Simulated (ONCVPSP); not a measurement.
## What one change does to a pseudopotential (Pa (Z = 91), ONCV)

Pa, optimised norm-conserving Vanderbilt (ONCV), made with ONCVPSP 4.0.1 (revPBE, scalar-relativistic). Core [Xe] 4f14 5d10, reference 5f2 6s2 6p6 6d1 (charge +2). Waves: 6s: rc 2.20 bohr, ncon 4, nbas 8, qcut 5.2 1/bohr, 2 projectors, debl 2.9 Ha; 6p: rc 2.20 bohr, ncon 4, nbas 9, qcut 3.6 1/bohr, 1 projector; 6d: rc 2.45 bohr, ncon 3, nbas 6, qcut 3.5 1/bohr, 1 projector; 5f: rc 1.70 bohr, ncon 4, nbas 9, qcut 11.1 1/bohr, 2 projectors, debl 0.9 Ha. Local part: polynomial inside 1.45 bohr (lpopt 5, dvloc0 6 Ha). Core correction: none.

In the s channel the program set the typed energies aside and used -2.149, 0.050 Ha.

Change: fully relativistic. In the s channel the program set the typed energies aside and used -2.139, 0.050 Ha.

Cutoffs: the cutoffs (Ha) at which the residual kinetic energy of the hardest occupied pseudo-wave falls to 1 and 0.1 mHa per electron; they do not see the model core or the augmentation charge, which bear on the density cutoff. Errors are all-electron minus pseudo energies relative to the spin-unpolarised reference configuration.

Q: Predict the effect on cutoff, ghosts and configuration errors.

A: The potential gets neither clearly harder nor softer (42 Ha and 53 Ha → 42 Ha and 53 Ha); the f channel sets the loose cutoff, while the largest relative change is in p, which becomes harder; of the 4 tests that both files solve, the error grows in 0 and shrinks in 4 by more than 15 % and 0.3 meV (median size 10.6 → 2.3 meV); neither file shows a bound ghost.

| quantity | base | changed |
| --- | --- | --- |
| cutoff, loose | 42 Ha | 42 Ha |
| cutoff, tight | 53 Ha | 53 Ha |
| loose cutoff by channel | s 10 Ha, p 14 Ha, d 4.5 Ha, f 42 Ha | s 10 Ha, p 18 Ha, d 4.6 Ha, f 42 Ha |
| bound ghosts | none | none |
| GHOST(+) flags under 300 eV | s at 65.6 eV | s at 64.6 eV |
| error for 5f2 6s2 6p6 6d1 7s2, meV [ΔE -18.21 → -18.22 eV] | +11 | +1.5 |
| error for 5f2 6s2 6p6 6d1 7s1, meV [ΔE -11.69 eV] | +6.4 | +1.0 |
| error for 5f2 6s2 6p6 6d0, meV [ΔE 17.80 → 17.76 eV] | -11 | -5.6 |
| error for 5f2 6s2 6p6 6d1.5 7s1.5, meV [ΔE -17.30 → -17.31 eV] | +11 | +3.0 |
| s: phases at 2.23 bohr within 0.05 rad from the reference energy up to (Ha; the scan ends near 5) | 2.3 | 2.2 |

Of two timed runs behind this, the shorter took 6.1 s of wall time and the longer 9.1 s, on one thread (processor not recorded).
